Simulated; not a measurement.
Species: Te+. Configuration: [Kr] 4d10 5s2 5p3 (the NIST ground configuration). Method: scalar-relativistic Kohn-Sham, SOGGA, spin-polarised, spherical densities, finite nucleus; open shells are filled with parallel spins first (spin-orbit coupling, left out, can overturn this in heavy ions); Fermi nuclear charge, rms radius 4.7423 fm; computed with a radial shooting solver on a logarithmic mesh with Libxc functionals.

Unscreened Slater integrals over Kohn-Sham orbitals (hartree). They are taken over the spin-up orbitals.

integral      value
F0(5p,5p)   0.36697
F2(5p,5p)   0.19783
F0(5p,5s)   0.39843
G1(5p,5s)   0.26201
F0(5p,4d)   0.46099
F2(5p,4d)   0.12303
G1(5p,4d)  0.039637
G3(5p,4d)  0.035858
F0(5p,4p)   0.46843
F2(5p,4p)   0.10246
G0(5p,4p)  0.019313
G2(5p,4p)  0.024613
F0(5s,5s)   0.44241
F0(5s,4d)   0.54211
G2(5s,4d)  0.068343
F0(5s,4p)   0.55381
G1(5s,4p)  0.036703
F0(4d,4d)   0.92808
F2(4d,4d)   0.46753
F4(4d,4d)   0.30911
F0(4d,4p)    1.0013
F2(4d,4p)   0.50604
G1(4d,4p)   0.64345
G3(4d,4p)   0.39748
F0(4p,4p)    1.0943
F2(4p,4p)   0.57401

Derived for the open shells (J is the average intra-shell exchange parameter used in DFT+U). 5p: J = F2/5 = 0.03957 hartree.

Cost: the run behind this took 0.21 s of wall time on one thread (processor not recorded).
